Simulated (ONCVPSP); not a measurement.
**PBE ONCV dataset for Os, fully relativistic all-electron reference.**

ONCVPSP 4.0.1 was run on this input:

```
# ATOM AND REFERENCE CONFIGURATION
# atsym  z   nc   nv     iexc    psfile
  Os 76.00   12    3        4      upf
#
#   n    l    f
    1    0    2.00
    2    0    2.00
    2    1    6.00
    3    0    2.00
    3    1    6.00
    3    2   10.00
    4    0    2.00
    4    1    6.00
    4    2   10.00
    4    3   14.00
    5    0    2.00
    5    1    6.00
    5    2    6.00
    6    0    1.50
    6    1    0.50
#
# PSEUDOPOTENTIAL AND OPTIMIZATION
# lmax
    2
#
#   l,   rc,      ep,       ncon, nbas, qcut
    0    2.50    0.00    3    7    3.30
    1    2.75    0.00    4    7    2.70
    2    1.70    0.00    4    8    6.30
#
# LOCAL POTENTIAL
# lloc, lpopt,  rc(5),   dvloc0
    4    5    1.35    0.00
#
# VANDERBILT-KLEINMAN-BYLANDER PROJECTORs
# l, nproj, debl
    0    2    3.80
    1    2    1.30
    2    2    0.60
#
# MODEL CORE CHARGE
# icmod, fcfact, rcfact
    3    3.00    1.75
#
# LOG DERIVATIVE ANALYSIS
# epsh1, epsh2, depsh
   -2.00    5.00    0.02
#
# OUTPUT GRID
# rlmax, drl
    6.00    0.01
#
# TEST CONFIGURATIONS
# ncnf
    4
# nvcnf
#   n    l    f
    3
    5    2    6.00
    6    0    2.00
    6    1    0.00
#
    3
    5    2    6.00
    6    0    1.00
    6    1    0.00
#
    3
    5    2    6.00
    6    0    0.00
    6    1    0.00
#
    3
    5    2    4.00
    6    0    0.00
    6    1    0.00
#
```

Command:

```bash
oncvpspr.x < Os.dat > Os.out
```

Resulting log (shortened: citation, most of the input echo, consistency checks and plot data are left out):

```
ONCVPSP  (Optimized Norm-Conservinng Vanderbilt PSeudopotential)
relativistic version 4.0.1

#   n    l    f        energy (Ha)
    1    0    2.00    -2.7110344D+03
    2    0    2.00    -4.7182461D+02
    2    1    6.00    -3.9538554D+02    -4.5166454D+02
    3    0    2.00    -1.0981671D+02
    3    1    6.00    -8.8541695D+01    -1.0081487D+02
    3    2   10.00    -7.0836349D+01    -7.3494315D+01
    4    0    2.00    -2.3201057D+01
    4    1    6.00    -1.6543259D+01    -1.9425860D+01
    4    2   10.00    -9.8233868D+00    -1.0357214D+01
    4    3   14.00    -1.8929578D+00    -1.9960416D+00
    5    0    2.00    -3.3904037D+00
    5    1    6.00    -1.7783149D+00    -2.2278040D+00
    5    2    6.00    -2.4640188D-01    -2.8536455D-01
    6    0    1.50    -2.4949747D-01
    6    1    0.50    -5.8052789D-02    -7.9928621D-02

Reference configufation results
  iterations    30
  all-electron total energy (Ha)   -1.72816819D+04

Begin loop to  construct optimized pseudo wave functions
and semi-local pseudopoentials for all angular momenta

   Wellstate for l =  0  n =  9 kap= -1
     eigenvalue =   3.5505
     asymptotic potential =   4.0505
     half-point radius =  4.4212

Calculating optimized projector #   1

 for l=   0

    Fraction of norm inside rc  0.376593
    Optimizing pswf for qcut=   3.30 a_B^-1,  ecut=   5.43 Ha
    Residual kinetic energy error=  5.04D-05 Ha
 ERROR pspot:  first pseudo wave function has node,          program will stop
 ERROR pspot: try changing psp parameters for this l
```

The run stopped because the optimised pseudo-wave of the first projector has a node, so the radial equation cannot be inverted for a potential.

The run took about 0.53 s on one core of a shared server CPU.
